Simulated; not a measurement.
Reactions of `[OH][Al]([OH])[F]`.

Gas-phase electronic energies from the program, PBE0-D4/def2-TZVP geometries. CCSD(T)/CBS adds triple-zeta CCSD(T) − MP2 to the extrapolated MP2 energy (def2 sets, frozen cores). This one scheme is used for every species. For Br, Ge outer-core shells are correlated without core-valence functions, which leaves a few kJ/mol of doubt a bond. Scalar relativity is left out up to krypton. One conformer a species, not always the lowest.

```tsv
reaction	CCSD/CBS(def2) (eV)	CCSD(T)/CBS(def2) (eV)
`[OH][Al]([OH])[F]` + `C[O][Ge]([CH3])([OH])[OH]` → `C[O][Al]([OH])[F]` + `[CH3][Ge]([OH])([OH])[OH]`	0.03	0.04
`[OH][Al]([OH])[F]` + `C[Si]C` → `[CH3][Al]([OH])[F]` + `C[Si]O`	-0.16	-0.18
`[OH][Al]([OH])[F]` + `CC(C)[SiH2]Cl` → `C[CH](C)[Al]([OH])[OH]` + `F[SiH2]Cl`	0.63	0.63
`[OH][Al]([OH])[F]` + `BO[Si](O)(O)O` → `B[O][Al]([OH])[F]` + orthosilicic acid	-0.11	-0.09
`[OH][Al]([OH])[F]` + `C=COCCCC` → `C[CH2][Al]([OH])[F]` + `C=COCCO`	1.90	1.89
`[OH][Al]([OH])[F]` + `C#C[SiH]1CS1` → `C#[C][Al]([OH])[OH]` + `F[SiH]1CS1`	0.23	0.24
`[OH][Al]([OH])[F]` + `C=C[SiH](F)Br` → `[OH][Al]([OH])[Br]` + `C=C[SiH](F)F`	-0.33	-0.32
`[OH][Al]([OH])[F]` + `CO[SiH3]` → `[OH][Al]([OH])[O][SiH3]` + fluoromethane	0.22	0.23
`[OH][Al]([OH])[F]` + CH₃OH → `C[O][Al]([OH])[OH]` + H–F	0.52	0.50
`[OH][Al]([OH])[F]` + `COC1=C(F)C1` → `C[O][Al]([OH])[F]` + `OC1=C(F)C1`	0.17	0.19
```

Largest T1 diagnostic: 0.014, for `C[Si]O`.

Wall-clock times of runs on species here (2 to 19 atoms): PBE0-D4/def2-TZVP relaxation (30 runs), 0.76 s to 2 min each on 2 to 4 threads, plus one NVIDIA H100 GPU for 6 of the runs; PBE0-D4/def2-TZVP vibrational analysis (24 runs), 1.2 s to 11 min each on 2 to 4 threads, plus one NVIDIA H100 GPU for one of the runs. They ran on various AMD EPYC, Arm Neoverse and Intel Xeon processors (where recorded). Some hosts and some GPUs were shared, and the program was a development build.
